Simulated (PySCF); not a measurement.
The aim was a calculation of CaCl$_{2}$, triplet, geometry from GFN2-xTB (such geometries of metal compounds can be far from the true shape) (a higher spin typed on purpose: for a closed-shell molecule this is an excited state) with WB97X/6-31G** in PySCF.

The PySCF input:
```python
from pyscf import gto, scf, dft

mol = gto.M(
    atom='''
Ca    0.43095307   -1.37044244   -0.06015462
Cl    0.64352842    1.12762644   -0.86225411
Cl   -1.15053203    0.48465879    0.93302425
''',
    basis='6-31g**',
    spin=2,
    verbose=4,
)

mf = dft.UKS(mol)
mf.xc = 'wb97x'
mf.max_cycle = 3
mf.kernel()
```

The log (banner, timings and long lists left out):

```

nuclear repulsion = 195.113674593351
number of shells = 26
number of NR pGTOs = 177
number of NR cGTOs = 58
basis = 6-31g**
ecp = {}

******** <class 'pyscf.dft.uks.UKS'> ********
method = UKS
initial guess = minao
damping factor = 0
level_shift factor = 0
DIIS = <class 'pyscf.scf.diis.CDIIS'>
diis_start_cycle = 1
diis_space = 8
diis_damp = 0
SCF conv_tol = 1e-09
SCF conv_tol_grad = None
SCF max_cycles = 3
direct_scf = True
direct_scf_tol = 1e-13
number electrons alpha = 28  beta = 26
XC library pyscf.dft.libxc version 7.1.2
    S. Lehtola, C. Steigemann, M. J. T. Oliveira, and M. A. L. Marques,  SoftwareX 7, 1–5 (2018)
XC functionals = wb97x
    J.-D. Chai and M. Head-Gordon,  J. Chem. Phys. 128, 084106 (2008)
radial grids:
    Treutler-Ahlrichs [JCP 102, 346 (1995); DOI:10.1063/1.469408] (M4) radial grids

becke partition: Becke, JCP 88, 2547 (1988); DOI:10.1063/1.454033
pruning grids: <function nwchem_prune>
grids dens level: 3
symmetrized grids: False
atomic radii adjust function: <function treutler_atomic_radii_adjust>
small_rho_cutoff = 0
Set gradient conv threshold to 3.16228e-05
tot grids = 58184
init E= -1597.88727764873

cycle= 1 E= -1597.8835662066  delta_E= 0.00371  |g|= 0.152  |ddm|= 1.26
cycle= 2 E= -1597.90723740571  delta_E= -0.0237  |g|= 0.0673  |ddm|= 0.417
cycle= 3 E= -1597.91130658259  delta_E= -0.00407  |g|= 0.0172  |ddm|= 0.13
SCF not converged.
SCF energy = -1597.91130658259 after 3 cycles  <S^2> = 2.0042599  2S+1 = 3.0028386
```

Task: Diagnose this run.

Result: max_cycle is too small for the SCF. The run doesn't converge: `SCF not converged.`. Mend: leave the default of 50.
```diff
 mf.xc = 'wb97x'
-mf.max_cycle = 3
 mf.kernel()
```
The mended run converges to -1597.91267 Eh.
